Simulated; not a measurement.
The numbers below are computed, except where a source is named.
Species: Sg. Configuration: [Rn] 5f14 6d3.5 7s2 7p0.5 (fractional occupations, a model configuration). Code: a radial shooting solver on a logarithmic mesh with Libxc functionals. Model: scalar-relativistic Kohn-Sham, r2SCAN, spin-polarised, spherical densities, finite nucleus; open shells are filled with parallel spins first (spin-orbit coupling, left out, can overturn this in heavy ions); meta-GGA in the generalised Kohn-Sham scheme; Fermi nuclear charge, rms radius 5.97 fm (estimated from 0.836 A^(1/3) + 0.57 fm).

Local quantities along the radius. ELF = 1/(1 + alpha^2) is the electron localisation function; alpha = (tau - tau_W)/tau_unif compares the Pauli kinetic energy density with that of the uniform gas (summed over spins). tau is taken from the large components.

r (bohr)	ELF	alpha
0.001276	0.999	0.02268
0.001771	0.999	0.03077
0.002458	0.998	0.04491
0.00344	0.995	0.07309
0.004776	0.983	0.1330
0.00663	0.928	0.2777
0.009203	0.712	0.6367
0.01288	0.385	1.263
0.01788	0.378	1.282
0.02482	0.644	0.7443
0.03473	0.747	0.5823
0.04821	0.504	0.9927
0.06692	0.375	1.292
0.0929	0.671	0.7004
0.13	0.534	0.9344
0.1805	0.381	1.275
0.2505	0.707	0.6442
0.3478	0.418	1.181
0.4866	0.475	1.051
0.6756	0.616	0.7889
0.9378	0.464	1.076
1.302	0.506	0.9871
1.822	0.393	1.243
2.529	0.375	1.290
3.511	0.452	1.101
4.912	0.222	1.872
6.819	0.052	4.284
9.467	0.012	9.032
13.14	0.001	36.14

On this mesh the ELF has minima near r = 0.015, 0.057, 0.15, 0.41, 2.1 bohr, which separate the shells, and maxima near 0.035 (0.75), 0.11 (0.69), 0.25 (0.71), 0.57 (0.64), 1.3 (0.51), 3.5 (0.45).

Self-consistent cycle (total energy in hartree, residual of the potential): 1: -40451.96046, 2e+01; 2: -40458.40620, 8e+00; 3: -40459.37321, 2e+00; 4: -40459.34955, 2e-01; 5: -40459.46378, 1e-02; 6: -40459.46682, 8e-03; 7: -40459.46871, 2e-03; 8: -40459.46871, 6e-04; 9: -40459.46875, 2e-04; 10: -40459.46874, 1e-04; 11: -40459.46874, 3e-06.

The calculation behind this needed 0.38 s of wall time on one thread (processor not recorded).
